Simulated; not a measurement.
One composition, many first guesses: [PbH3]−. Multiplicity 1 throughout.

Level of theory: frozen-core CCSD(T)/def2-TZVPD with def2 ECPs, restricted.

```tsv
	start	first stationary point	final structure	point group	ΔE (kcal/mol)
A	T-shaped	minimum	same bonds, pyramidal, angles summing to 274°	C3v	0.0
B	pyramidal, angles summing to 284°	minimum	same bonds, pyramidal, angles summing to 274°	C3v	0.0
C	trigonal planar	first-order saddle (D3h; trigonal planar; against the end: H–Pb 1.73 against 1.88 Å; sorted bond angles differing by up to 29°)	same bonds, pyramidal, angles summing to 274°	C3v	0.0
```

A symmetric start tends to keep its symmetry and may stop on a saddle point; such points were followed down their imaginary modes. ΔE is the electronic energy of the final structure above the lowest one found. Bonds are judged by distance (1.2 times the sum of covalent radii, 1.32 for bridging hydrogen, 1.5 where pieces are held stiffly; atoms across a flat four-ring of two O, N, S or halogen bridges, and doubly bridged s-block atoms, are not joined). These are local relaxations, not a global search.
Frozen orbitals beyond the core potentials: 4. Spin–orbit coupling is left out, which matters for heavy atoms.
A: The run left the plane of its flat start without a push: numerical noise or an electronic solution of lower symmetry broke it.
